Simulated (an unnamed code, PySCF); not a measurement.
The unnamed-code input:
Unnamed-code input:
```yaml
crystal:
  periodic: [false, false, false]
  atoms:
    - {symbol: C, position_ang: [2.33990000, 0.29140000, -0.07890000]}
    - {symbol: C, position_ang: [0.85370000, 0.58230000, 0.05270000]}
    - {symbol: O, position_ang: [0.20670000, -0.58960000, 0.50070000]}
    - {symbol: C, position_ang: [-1.18120000, -0.45810000, 0.70320000]}
    - {symbol: C, position_ang: [-1.99870000, -0.47500000, -0.58790000]}
    - {symbol: H, position_ang: [2.74080000, -0.02680000, 0.87880000]}
    - {symbol: H, position_ang: [2.49490000, -0.50500000, -0.80050000]}
    - {symbol: H, position_ang: [2.86400000, 1.18340000, -0.41010000]}
    - {symbol: H, position_ang: [0.68380000, 1.39660000, 0.77700000]}
    - {symbol: H, position_ang: [0.44960000, 0.90350000, -0.91850000]}
    - {symbol: H, position_ang: [-1.39240000, 0.46320000, 1.26820000]}
    - {symbol: H, position_ang: [-1.45480000, -1.31780000, 1.32140000]}
    - {symbol: H, position_ang: [-3.05810000, -0.48750000, -0.34760000]}
    - {symbol: H, position_ang: [-1.75520000, -1.36380000, -1.16360000]}
    - {symbol: H, position_ang: [-1.79300000, 0.40310000, -1.19500000]}
basis:
  gaussian:
    orbitals: STO-3G
total_charge: -1
magnetization: {spin_polarized: true, initial_magnetization: 1}
correlation: {method: mp2, electrons: outside_noble_gas}
accuracy: high
```

Q: Write the same job for PySCF.

A: One answer among several that fit: 
```python
from pyscf import gto, scf, mp

mol = gto.Mole()
mol.atom = '''
    C     2.339900    0.291400   -0.078900
    C     0.853700    0.582300    0.052700
    O     0.206700   -0.589600    0.500700
    C    -1.181200   -0.458100    0.703200
    C    -1.998700   -0.475000   -0.587900
    H     2.740800   -0.026800    0.878800
    H     2.494900   -0.505000   -0.800500
    H     2.864000    1.183400   -0.410100
    H     0.683800    1.396600    0.777000
    H     0.449600    0.903500   -0.918500
    H    -1.392400    0.463200    1.268200
    H    -1.454800   -1.317800    1.321400
    H    -3.058100   -0.487500   -0.347600
    H    -1.755200   -1.363800   -1.163600
    H    -1.793000    0.403100   -1.195000
'''
mol.basis = 'sto-3g'
mol.charge = -1
mol.spin = 1
mol.verbose = 4
mol.build()

mf = scf.UHF(mol)
mf.kernel()

pt = mp.MP2(mf, frozen=5)
pt.kernel()
print('E(MP2) = %.10f' % pt.e_tot)
```

Both were run: the unnamed code gave -229.039919 Eh and PySCF -229.039919 Eh, 0.000 mEh apart.
